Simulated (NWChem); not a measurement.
|  | SMILES | formula | geometry optimised at |
|---|---|---|---|
| A | CNB(N)O | CH7BN2O | PBE-D3(BJ)/def2-SVP |
| B | C[Se]C=O | C2H4OSe | PBE0/def2-SVP |
| C | COB[SeH] | CH5BOSe | PBE-D3(BJ)/def2-SVP |
| D | O=C=N[Si](F)(Cl)Cl | CCl2FNOSi | PBE0/def2-SVP |

**Question.** Rank by dipole moment, lowest first, as NWChem gives it at LC-wPBE (HJS exchange hole, range parameter 0.4 per bohr)/6-31G*. Flexible species stand in one conformer each, which need not be the lowest.

**Answer.** D (0.32 D), B (1.06 D), A (1.68 D), C (2.59 D)
